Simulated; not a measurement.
Reactions of C2H3F2Ga (`FC=[C](F)[GaH2]`).

Program: an electronic-structure code. Geometries: PBE0-D4/def2-TZVP. ΔE: electronic, gas phase. CCSD(T)/CBS is the MP2 limit (def2-TZVPP, def2-QZVPP) plus CCSD(T) − MP2 in def2-TZVPP, frozen cores. This one scheme is used for every species. Double bonds are as drawn, so ΔE can hold a change between cis and trans. Functionals use def2-TZVPP. B3LYP here is the variant with VWN-RPA as its local correlation; programs differ in this. For Br, Ga outer-core shells are correlated without core-valence functions, which leaves a few kJ/mol of doubt a bond. Scalar relativity is left out up to krypton. One conformer a species, not always the lowest. Close contacts that the SMILES don't draw, and that count in the energies: Ga···O 2.20 Å in `O[Si](O)(O)[O][GaH2]`.

```tsv
reaction	PBE0-D4 (eV)	B3LYP-D4 (eV)	MP2/CBS(def2) (eV)	HF/CBS(def2) (eV)
`F/C=[C](/F)[GaH2]` + PH₃ → `[PH2][GaH2]` + `F/C=C/F`	-0.52	-0.44	-0.45	-0.46
`F/C=[C](/F)[GaH2]` + `CNC` → `C[N](C)[GaH2]` + `F/C=C/F`	-0.50	-0.54	-0.59	-0.44
`F/C=[C](/F)[GaH2]` + CH₃OH → `CO/C(F)=C/F` + `[GaH3]`	0.41	0.44	0.60	0.35
`F/C=[C](/F)[GaH2]` + `N#C[SiH3]` → `N#C[SiH2][GaH2]` + `F/C=C/F`	-0.23	-0.15	-0.05	-0.11
`F/C=[C](/F)[GaH2]` + `C=N` → `C=[N][GaH2]` + `F/C=C/F`	-0.25	-0.29	-0.26	-0.29
`F/C=[C](/F)[GaH2]` + `CCO[Si](O)(O)O` → `O[Si](O)(O)[O][GaH2]` + `CC/C(F)=C\F`	-1.62	-1.53	-1.75	-1.56
`F/C=[C](/F)[GaH2]` + `[OH][AlH2]` → `[AlH2][O][GaH2]` + `F/C=C/F`	-0.75	-0.81	-0.78	-1.00
`F/C=[C](/F)[GaH2]` + HBr → `F/C=C(\F)Br` + `[GaH3]`	0.69	0.73	0.77	0.77
```

Give the CCSD(T)/CBS values in the same order. (Estimate.)

The program gave: -0.44, -0.56, 0.55, -0.11, -0.23, -1.67, -0.78, 0.79 eV.

Largest T1 diagnostic: 0.017, for `C=[N][GaH2]`.

Wall times of runs on species here (2 to 15 atoms): PBE0-D4/def2-TZVPP single point (20 runs), 0.5 to 14 s each on 2 to 4 threads, plus one NVIDIA H100 GPU for 2 of the runs; PBE0-D4/def2-TZVP vibrational analysis (17 runs), 3.5 s to 2.8 min each on 2 to 4 threads, plus one NVIDIA H100 GPU for one of the runs. They ran on various AMD EPYC, Arm Neoverse and Intel Xeon processors (where recorded). Some hosts and some GPUs were shared with other jobs. The program was a development build.
